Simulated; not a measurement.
Bh, 107 electrons, occupied as [Rn] 5f14 6d6 7s1 (not the ground configuration). Method: Dirac Kohn-Sham, PBEsol, spin-unpolarised, spherical densities, finite nucleus; open shells fill j = l - 1/2 first; Fermi nuclear charge, rms radius 5.97 fm (estimated from 0.836 A^(1/3) + 0.57 fm); computed with a radial shooting solver on a logarithmic mesh with Libxc functionals.

Normalised radial functions P(r) = r R(r) (large component), r in bohr:

r,6p1/2,6p3/2,5f5/2
0.001661,0.0461,0.0058,0.0000
0.001934,0.0521,0.0075,0.0000
0.002269,0.0595,0.0099,0.0000
0.002663,0.0679,0.0130,0.0000
0.0031,0.0771,0.0168,0.0000
0.003638,0.0882,0.0219,0.0000
0.00427,0.1008,0.0283,0.0000
0.004971,0.1143,0.0360,0.0000
0.005833,0.1302,0.0460,0.0001
0.006845,0.1475,0.0583,0.0001
0.008033,0.1660,0.0730,0.0002
0.009352,0.1839,0.0895,0.0004
0.01097,0.2021,0.1091,0.0007
0.01288,0.2179,0.1306,0.0012
0.01499,0.2284,0.1516,0.0020
0.01759,0.2317,0.1726,0.0034
0.02065,0.2233,0.1895,0.0057
0.02404,0.2008,0.1983,0.0093
0.02821,0.1580,0.1951,0.0154
0.0331,0.0936,0.1742,0.0251
0.03884,0.0086,0.1314,0.0403
0.04522,-0.0859,0.0689,0.0621
0.05307,-0.1874,-0.0171,0.0958
0.06227,-0.2717,-0.1139,0.1436
0.0725,-0.3133,-0.1993,0.2050
0.08508,-0.2933,-0.2587,0.2877
0.09984,-0.1941,-0.2613,0.3867
0.1162,-0.0327,-0.1947,0.4887
0.1364,0.1736,-0.0541,0.5897
0.1601,0.3542,0.1283,0.6610
0.1878,0.4334,0.2934,0.6737
0.2187,0.3625,0.3690,0.6054
0.2566,0.1298,0.3113,0.4312
0.3011,-0.1984,0.1085,0.1536
0.3506,-0.4830,-0.1628,-0.1810
0.4114,-0.6198,-0.4219,-0.5573
0.4828,-0.5041,-0.5343,-0.8924
0.562,-0.1711,-0.4388,-1.1155
0.6595,0.3062,-0.1397,-1.2151
0.774,0.7564,0.2686,-1.1768
0.9083,1.0468,0.6567,-1.0325
1.057,1.1227,0.9087,-0.8402
1.241,1.0154,1.0033,-0.6240
1.456,0.7911,0.9352,-0.4274
1.695,0.5494,0.7696,-0.2767
1.989,0.3279,0.5550,-0.1613
2.334,0.1701,0.3544,-0.0859
2.718,0.0793,0.2062,-0.0430
3.189,0.0301,0.1023,-0.0187
3.743,0.0095,0.0437,-0.0071
4.392,0.0024,0.0157,-0.0023
5.113,0.0005,0.0050,-0.0007
6,0.0001,0.0012,-0.0002
7.041,0.0000,0.0002,0.0000
8.197,0.0000,0.0000,0.0000
9.619,0.0000,0.0000,0.0000

6p1/2: eigenvalue -63.839 eV, 4 radial nodes at r = 0.0394, 0.119, 0.274, 0.597 bohr, <r> = 1.15 bohr, 90 % of the charge inside 1.65 bohr. 6p3/2: eigenvalue -36.368 eV, 4 radial nodes at r = 0.0515, 0.143, 0.321, 0.698 bohr, <r> = 1.41 bohr, 90 % of the charge inside 2.04 bohr. 5f5/2: eigenvalue -35.977 eV, 1 radial node at r = 0.324 bohr, <r> = 0.823 bohr, 90 % of the charge inside 1.27 bohr.

Timing: the calculation behind this took 0.28 s on one thread (processor not recorded).
